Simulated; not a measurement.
The numbers below are computed, except where a source is named.
Trend from Rf4+ to Hs4+: ionisation energy by Delta-SCF between NIST ground configurations, and size. Level of theory: scalar-relativistic Kohn-Sham, PBEsol, spin-polarised, spherical densities, finite nucleus; open shells are filled with parallel spins first (spin-orbit coupling, left out, can overturn this in heavy ions); Fermi nuclear charge, rms radius of each element as measured or else 0.836 A^(1/3) + 0.57 fm (a radial shooting solver on a logarithmic mesh with Libxc functionals).

| species | configuration | configuration of the ion | IE (eV) | NIST (eV) | kind | -e(HOMO) (eV) | outermost | <r> outermost (bohr) |
|---|---|---|---|---|---|---|---|---|
| Rf4+ | [Rn] 5f14 | [Rn] 5f13 | 65.675 | 64 | theory | 56.315 (5f) | 6p | 1.42 |
| Db4+ | [Rn] 5f14 6d1 | [Rn] 5f14 | 44.015 | 43 | theory | 38.535 (6d) | 6d | 1.95 |
| Sg4+ | [Rn] 5f14 6d2 | [Rn] 5f14 6d1 | 46.659 | 47.2 | semi-emp. | 40.973 (6d) | 6d | 1.88 |
| Bh4+ | [Rn] 5f14 6d3 | [Rn] 5f14 6d2 | 49.191 | 49.0 | semi-emp. | 43.311 (6d) | 6d | 1.81 |
| Hs4+ | [Rn] 5f14 6d4 | [Rn] 5f14 6d3 | 51.636 | 51.2 | semi-emp. | 45.575 (6d) | 6d | 1.75 |

Reference values: NIST Atomic Spectra Database (exp. = measured, semi-emp. = semi-empirical, theory = theoretical value adopted there). Open shells are spherical and high-spin; term and fine-structure splittings are not resolved. Spin-orbit splitting is averaged out at the scalar-relativistic level.

Timing: 10 timed runs behind this needed 0.34 to 0.41 s of wall time each (median 0.36 s), on one thread (processor not recorded).
